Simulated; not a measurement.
Results of a calculation; reference values are marked as such.
Problem. The mean radii <r> (bohr) of the occupied orbitals of an atom or ion are listed with their occupations. Level of theory: scalar-relativistic Kohn-Sham, TASK exchange with Perdew-Wang LDA correlation, spin-unpolarised, spherical densities, finite nucleus; meta-GGA in the generalised Kohn-Sham scheme; Fermi nuclear charge, rms radius of each element as measured or else 0.836 A^(1/3) + 0.57 fm (a radial shooting solver on a logarithmic mesh with Libxc functionals).

| orbital | occ. | <r> |
|---|---|---|
| 1s | 2 | 0.01323 |
| 2s | 2 | 0.05551 |
| 2p | 6 | 0.05202 |
| 3s | 2 | 0.1433 |
| 3p | 6 | 0.1480 |
| 3d | 10 | 0.1348 |
| 4s | 2 | 0.3096 |
| 4p | 6 | 0.3342 |
| 4d | 10 | 0.3463 |
| 4f | 14 | 0.3404 |
| 5s | 2 | 0.6407 |
| 5p | 6 | 0.7211 |
| 5d | 10 | 0.8385 |
| 6s | 2 | 1.378 |
| 6p | 4 | 1.638 |
| 5f | 4 | 1.194 |
| 6d | 2 | 2.150 |

Name the element and its charge.

Solution. Z = 94, plutonium, charge +4: Pu4+ in [Hg] 5f4 6p4 6d2. The 1s radius gives Z: for a bare nucleus <r> = (2 gamma + 1)/(2Z) with gamma = sqrt(1 - (Z/c)^2), 0.01306 bohr for Z = 94, and screening makes it slightly larger (0.01323 here). The occupations add up to 90, and the charge is Z minus that.

Run time: the calculation behind this needed 0.17 s of wall time on one thread of Arm Neoverse V2. The host was shared, so the time is rough.
